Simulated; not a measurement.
Species: Th. Configuration: [Rn] 6d1 7s2 7p1 (not the ground configuration).

All-electron calculation, non-relativistic Kohn-Sham, r2SCAN, spin-unpolarised, spherical densities, point nucleus; meta-GGA in the generalised Kohn-Sham scheme; relativity is left out, which matters for an element this heavy. Program: a radial shooting solver on a logarithmic mesh with Libxc functionals.

Energy parts (hartree):
| part | energy |
|---|---|
| total | -24364.0265 |
| kinetic | 24359.0129 |
| electron-nucleus | -57774.5005 |
| Hartree | 9471.4935 |
| exchange-correlation | -420.0324 |

Orbitals (lengths in bohr, moments of r in powers of bohr):
orbital  occ.  eigenvalue (hartree)   <1/r>
1s          2             -3530.308   89.43
2s          2             -610.5464   21.20
2p          6             -589.9516   21.23
3s          2             -153.1159   8.336
3p          6             -143.1264   8.290
3d         10             -124.4958   8.230
4s          2             -38.48717   3.758
4p          6             -33.89060   3.675
4d         10             -25.35556   3.515
4f         14             -13.62548   3.264
5s          2              -8.58711   1.715
5p          6              -6.83783   1.626
5d         10              -3.80473   1.427
6s          2              -1.47272  0.7456
6p          6              -0.96894  0.6676
6d          1              -0.24232  0.4736
7s          2              -0.17480  0.2766
7p          1              -0.08355  0.2287

The highest occupied level is 7p at -2.274 eV. Summed over all electrons, <r^2> = 138.1 bohr^2, which gives a Langevin (diamagnetic) susceptibility term of -109 x 10^-6 cm^3/mol.

The calculation behind this took 0.17 s of wall time on one thread (processor not recorded).
